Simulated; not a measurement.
# Match the barriers

Saddle point of CH$_{5}$GaOS, closed shell (CH₅GaOS ([CH3][Ga]([OH])[SH]) → CH₃GaS ([CH3][Ga][S]) + H₂O (still joined by a long Ga–O bond); bonds formed: O2–H4; bonds broken: S3–H4; bonds weakened to dative contacts: Ga1–O2), PBE0-D4/def2-TZVP structure:

Ga1  (-0.455, -0.381, -0.047)
O2  (-0.399, 0.946, -1.490)
S3  (-1.963, -1.286, -1.225)
H4  (-1.242, 0.069, -1.855)
C5  (0.747, -0.146, 1.455)
H6  (0.367, 1.077, -2.059)
H7  (1.782, -0.231, 1.118)
H8  (0.603, 0.848, 1.881)
H9  (0.560, -0.897, 2.222)
(Å)

Computed with an electronic-structure code (basis: def2-TZVPP, with def2-QZVPP for the basis limit); correlated methods freeze the cores. Filled d shells of the heavier atoms are correlated. The def2 sets are not built for correlating such inner shells, so the correlated values are less sure here. Extrapolation: Hartree–Fock as exp(−7.88 √X), correlation as X^−2.97. Four methods, as single points on the PBE0-D4 structures, gave these electronic barriers from the start structure: 0.961, 1.089, 1.292, 1.781 eV.

Question: The methods were, in alphabetical order, CCSD(T), HF, PBE-D4, r2SCAN-D4. Which gave which? (Judge from chemistry; the calculation decides.)

Answer: By the calculation: PBE-D4 0.961; r2SCAN-D4 1.089; CCSD(T) 1.292; HF 1.781 eV. For comparison, CCSD(T) at an estimated basis limit (MP2 extrapolated from triple and quadruple zeta, plus CCSD(T) − MP2 in triple zeta) gives 1.247 eV.

No T1 diagnostic of these runs exceeds 0.015.

Labels in which every atom is bracketed show which atoms are joined, not bond orders.

For scale, one of the runs: CCSD(T)/def2-TZVPP, 222 basis functions, launched by `dft run in.yaml --threads 4 --pin off --events-out ev --progress --plain --max-ram 9574MiB`. The run took 3.6 min on 4 CPU threads of an AMD EPYC (shared host), with 3.4 GiB of host memory at its peak.
